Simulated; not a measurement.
The same group exchange along the group O, Se, Te.

Program: an electronic-structure code. Geometries: PBE0-D4/def2-TZVP. ΔE: electronic, gas phase. CCSD(T)/CBS adds triple-zeta CCSD(T) − MP2 to the extrapolated MP2 energy (def2 sets, frozen cores). Functionals use def2-TZVPP. def2 core potentials past Kr. For Se, Te outer-core shells are correlated without core-valence functions, which leaves a few kJ/mol of doubt a bond. Scalar relativity is left out up to krypton. One conformer a species, not always the lowest.

```csv
reaction,CCSD(T)/CBS(def2) (kJ/mol)
`CNCO` + `[AlH2][NH][SiH3]` → `[OH][AlH][NH][SiH3]` + `CNC`,?
`CNC[SeH]` + `[AlH2][NH][SiH3]` → `[SiH3][NH][AlH][SeH]` + `CNC`,-171
`CNC[TeH]` + `[AlH2][NH][SiH3]` → `[SiH3][NH][AlH][TeH]` + `CNC`,-155
```

**Question.** Fill in the missing values. (Estimate.)

**Answer.** The calculation gave: `CNCO` + `[AlH2][NH][SiH3]` → `[OH][AlH][NH][SiH3]` + `CNC`: -201.1 kJ/mol.

Largest T1 diagnostic: 0.012, for `[OH][AlH][NH][SiH3]`.

Wall-clock times of runs on species here: PBE0-D4/def2-TZVP vibrational analysis (5 runs), 67 s to 2.4 min each. They ran on 2 to 4 threads of Arm Neoverse V1 or Intel Xeon at 2.6 GHz (where recorded). Some shared hosts; development build.
